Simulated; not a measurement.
Species: Ra2+. Configuration: [Rn] (the NIST ground configuration). Method: Dirac Kohn-Sham, PBE, spin-unpolarised, spherical densities, finite nucleus; Fermi nuclear charge, rms radius 5.7211 fm; computed with a radial shooting solver on a logarithmic mesh with Libxc functionals.

Normalised radial functions P(r) = r R(r) (large component), r in bohr:

r,5d5/2,6p1/2
0.001402,0.0000,0.0103
0.002194,0.0001,0.0163
0.003406,0.0004,0.0260
0.005332,0.0013,0.0424
0.008345,0.0044,0.0686
0.01306,0.0142,0.1054
0.02044,0.0429,0.1425
0.032,0.1148,0.1428
0.05008,0.2549,0.0455
0.07776,0.4103,-0.1388
0.1217,0.3451,-0.1894
0.1905,-0.1818,0.1186
0.2982,-0.6221,0.2692
0.4667,0.0005,-0.2463
0.7305,1.0155,-0.3541
1.143,0.9811,0.4664
1.775,0.3589,0.8517
2.779,0.0464,0.4388
4.349,0.0015,0.0764
6.807,0.0000,0.0030

5d5/2: eigenvalue -78.916 eV, 2 radial nodes at r = 0.168, 0.467 bohr, <r> = 1.01 bohr, 90 % of the charge inside 1.48 bohr. 6p1/2: eigenvalue -32.866 eV, 4 radial nodes at r = 0.0564, 0.166, 0.391, 0.909 bohr, <r> = 1.90 bohr, 90 % of the charge inside 2.74 bohr.

Time and hardware: the run behind this took 0.18 s on one thread (processor not recorded).
